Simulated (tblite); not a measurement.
Start geometry of `P(C)(C)C(F)(F)F` from a force field or distance geometry (Å):
```
atom  x, y, z in Å
C1    -1.617   -0.757   -0.086
P2    -0.011   -0.024    0.304
C3     1.463   -1.101    0.123
C4     0.214    1.749   -0.040
F5     0.765    2.040   -1.244
F6    -1.035    2.361   -0.015
F7     0.916    2.323    1.020
H8    -1.754   -1.068   -1.144
H9    -2.405    0.023    0.085
H10   -1.887   -1.575    0.633
H11    2.368   -0.456    0.119
H12    1.500   -1.792    0.999
H13    1.478   -1.722   -0.772
```

Problem. What comes out of this run: tblite, GFN2-xTB geometry optimisation, gas phase?

Solution. 
```
atom  x, y, z in Å
C1    -1.4787   -0.6953   -0.0469
P2    -0.1111   -0.0241    0.9922
C3     1.3231   -0.9229    0.2606
C4     0.1285    1.5464   -0.0298
F5     0.2569    1.3316   -1.3522
F6    -0.9099    2.3813    0.1179
F7     1.2282    2.2098    0.3540
H8    -1.2074   -0.7175   -1.1019
H9    -2.3668   -0.0811    0.0947
H10   -1.6994   -1.7044    0.2957
H11    2.2460   -0.4566    0.6024
H12    1.2999   -1.9485    0.6238
H13    1.2862   -0.9180   -0.8282
```

The energy falls by 45.0 kcal/mol over 86 L-BFGS steps, the largest force on an atom goes from 4.11 to 0.006 eV/Å, and the atoms move by 0.535 Å rms after alignment. The bond that changes most is P2–C4 (phosphine phosphorus to CF3 carbon), which lengthens by 0.069 Å. Bonds longer at the end by more than 0.005 Å: 3 of 12; shorter: 8. Among the angles that change most is C1–P2–C4, from 117.7° to 95.3°. Among the dihedrals that turn most is C4–P2–C3–H13, from -105° to -52°. Rotational constants go from 2799, 1669, 1350 to 2918, 1854, 1573 MHz. The orientation of the end geometry is arbitrary; only internal coordinates are fixed.

Its GFN2-xTB frequencies are all real (lowest 54 cm⁻¹).

These are computed values.
